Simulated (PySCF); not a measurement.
C2H5O, charge -1, singlet, geometry from GFN2-xTB (a state made from the parent by changing its charge); PBE0/6-31G, IEF-PCM(dichloromethane) (PySCF).

The PySCF input:
```python
from pyscf import gto, scf, dft, solvent

mol = gto.M(
    atom='''
C     1.177104   -0.158289    0.243833
C    -0.390543   -0.309792    0.142636
O    -1.013111    0.620647   -0.508732
H     1.619392   -0.984470    0.808490
H     1.607145   -0.140501   -0.757431
H     1.421474    0.781985    0.737746
H    -0.726418   -0.433990    1.247535
H    -0.536070   -1.379713   -0.285302
''',
    basis='6-31g',
    charge=-1,
    spin=0,
    verbose=4,
)

mf = dft.RKS(mol)
mf.xc = 'pbe0'
mf = mf.PCM()
mf.with_solvent.method = 'IEF-PCM'
mf.with_solvent.eps = 8.93
mf.kernel()
```

Task: Write the output that PySCF gives for this input, abridged.

Result: 
```
PySCF version 2.14.0

[INPUT] verbose = 4
[INPUT] num. atoms = 8
[INPUT] num. electrons = 26
[INPUT] charge = -1
[INPUT] spin (= nelec alpha-beta = 2S) = 0
[INPUT] symmetry False subgroup None
[INPUT] Mole.unit = angstrom
[INPUT] Symbol           X                Y                Z      unit          X                Y                Z       unit  Magmom
[...]
nuclear repulsion = 74.3458534356272
number of shells = 25
number of NR pGTOs = 86
number of NR cGTOs = 37
basis = 6-31g
ecp = {}

******** <class 'pyscf.solvent._attach_solvent.PCMRKS'> ********
method = PCMRKS
initial guess = minao
damping factor = 0
level_shift factor = 0
DIIS = <class 'pyscf.scf.diis.CDIIS'>
diis_start_cycle = 1
diis_space = 8
diis_damp = 0
SCF conv_tol = 1e-09
SCF conv_tol_grad = None
SCF max_cycles = 50
direct_scf = True
direct_scf_tol = 1e-13
XC library pyscf.dft.libxc version 7.1.2
    S. Lehtola, C. Steigemann, M. J. T. Oliveira, and M. A. L. Marques,  SoftwareX 7, 1–5 (2018)
XC functionals = pbe0
    C. Adamo and V. Barone,  J. Chem. Phys. 110, 6158 (1999)
    M. Ernzerhof and G. E. Scuseria,  J. Chem. Phys. 110, 5029 (1999)
radial grids:
    Treutler-Ahlrichs [JCP 102, 346 (1995); DOI:10.1063/1.469408] (M4) radial grids

becke partition: Becke, JCP 88, 2547 (1988); DOI:10.1063/1.454033
pruning grids: <function nwchem_prune>
grids dens level: 3
symmetrized grids: False
atomic radii adjust function: <function treutler_atomic_radii_adjust>
small_rho_cutoff = 0
******** <class 'pyscf.solvent.pcm.PCM'> (In testing) ********

WARN: PCM is an experimental feature. It is still in testing.
Features and APIs may be changed in the future.

lebedev_order = 29 (302 grids per sphere)
eps = 8.93
frozen = False
Set gradient conv threshold to 3.16228e-05
Initial guess from minao.
tot grids = 91360
PCM E_diel = -0.000213746922380224
Solvent Energy = -0.000213746922380224
init E= -154.242889494246
[...]
PCM E_diel = -0.127724201104068
Solvent Energy = -0.127724201104068
cycle= 1 E= -154.083969894807  delta_E= 0.159  |g|= 0.933  |ddm|= 2.42
[...]
PCM E_diel = -0.0971590703789986
Solvent Energy = -0.0971590703789986
cycle= 2 E= -153.699017799635  delta_E= 0.385  |g|= 1.63  |ddm|= 5.35
[...]
PCM E_diel = -0.10469557414004
Solvent Energy = -0.10469557414004
cycle= 3 E= -154.261808541583  delta_E= -0.563  |g|= 0.148  |ddm|= 4.32
[...]
PCM E_diel = -0.103817411754358
Solvent Energy = -0.103817411754358
cycle= 4 E= -154.265915010222  delta_E= -0.00411  |g|= 0.0702  |ddm|= 0.225
[...]
PCM E_diel = -0.103181045561303
Solvent Energy = -0.103181045561303
cycle= 5 E= -154.267231798911  delta_E= -0.00132  |g|= 0.00229  |ddm|= 0.0692
[...]
PCM E_diel = -0.103191342758618
Solvent Energy = -0.103191342758618
cycle= 6 E= -154.267233524439  delta_E= -1.73e-06  |g|= 0.00136  |ddm|= 0.00752
[...]
PCM E_diel = -0.103206655623077
Solvent Energy = -0.103206655623077
cycle= 7 E= -154.267234016787  delta_E= -4.92e-07  |g|= 0.000238  |ddm|= 0.00184
[...]
PCM E_diel = -0.103203738904862
Solvent Energy = -0.103203738904862
cycle= 8 E= -154.267234037015  delta_E= -2.02e-08  |g|= 2.37e-05  |ddm|= 0.00066
[...]
PCM E_diel = -0.103203769557769
Solvent Energy = -0.103203769557769
cycle= 9 E= -154.267234037253  delta_E= -2.38e-10  |g|= 4.4e-06  |ddm|= 0.000107
[...]
PCM E_diel = -0.103203610079515
Solvent Energy = -0.103203610079515
Extra cycle  E= -154.267234037253  delta_E= -5.4e-13  |g|= 4.94e-06  |ddm|= 1.53e-05
converged SCF energy = -154.267234037253
```
